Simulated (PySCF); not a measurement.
Isomers C8H11PSi:

A. `[SiH3]c1cpccc1C1CC1`
B. `[SiH3]c1ccc(C2CC2)pc1`
C. `c1(C)ccc(/P=C\[SiH3])cc1`
D. SMILES [SiH3]c1ccpc(C2CC2)c1
E. SMILES [SiH3]P1Cc2ccccc2C1

Spectrum 1. 13C{1H} NMR (computed): δ 198.2 (CH), 152.5 (C), 145.2 (C), 136.0 (CH), 134.4 (CH), 24.2 (CH3).

Spectrum 2. 13C{1H} NMR (computed): δ 148.6 (C), 132.0 (CH), 131.6 (CH), 33.3 (CH2).

Spectrum 3. 13C{1H} NMR (computed): δ 190.0 (C), 164.2 (CH), 143.2 (CH), 141.9 (CH), 136.0 (C), 25.7 (CH), 23.4 (CH2).

Spectrum 4. 13C{1H} NMR (computed): δ 174.4 (CH), 168.3 (CH), 154.6 (C), 146.0 (C), 138.3 (CH), 23.4 (CH), 9.6 (CH2).

Spectrum 5. 13C{1H} NMR (computed): δ 193.3 (C), 172.9 (CH), 140.6 (CH), 137.5 (C), 136.0 (CH), 25.9 (CH), 23.4 (CH2).

Computed data (PySCF): structure optimised with GFN2-xTB, σ from GIAO-PBE0/pcSseg-1. Non-relativistic, no solvent model, equivalent nuclei averaged, a single conformation.

Scale: 13C (186.93 ppm) against TMS (reference shieldings calculated alike). Splittings of carbon signals by F and P are missing where no couplings were computed. Shifts are as computed. Against solution values, carbons near 30 ppm lie about +3 ppm off and those near 130 ppm about +5 ppm. Of 1211 compounds with measured shifts, 218 miss one by over three times the rms of a fit or turn the order of signals round; such compounds aren't used in these exercises.

Question: Which spectrum belongs to which compound?

Answer: 1–C, 2–E, 3–D, 4–A, 5–B.

- Spectrum 1 (C): 6 13C signals; δC 136.0 is an aromatic CH; δC 134.4 is an aromatic CH.
- Spectrum 2 (E): 4 13C signals; δC 132.0 is an aromatic CH; δC 131.6 is an aromatic CH.
- Spectrum 3 (D): 7 13C signals; δC 25.7 is a three-membered-ring carbon; δC 23.4 is a three-membered-ring carbon.
- Spectrum 4 (A): 7 13C signals; δC 138.3 is an aromatic CH; δC 23.4 is a three-membered-ring carbon.
- Spectrum 5 (B): 7 13C signals; δC 136.0 is an aromatic CH; δC 25.9 is a three-membered-ring carbon.

Run times: 5 timed runs behind this (PBE0/pcSseg-1 NMR shielding; inputs of 21 atoms) took 49 s to 2.7 min of wall time each (median 74 s), on one thread of Arm Neoverse N1 or Arm Neoverse V2 (where recorded). Some hosts were shared with other jobs, which can slow a run.
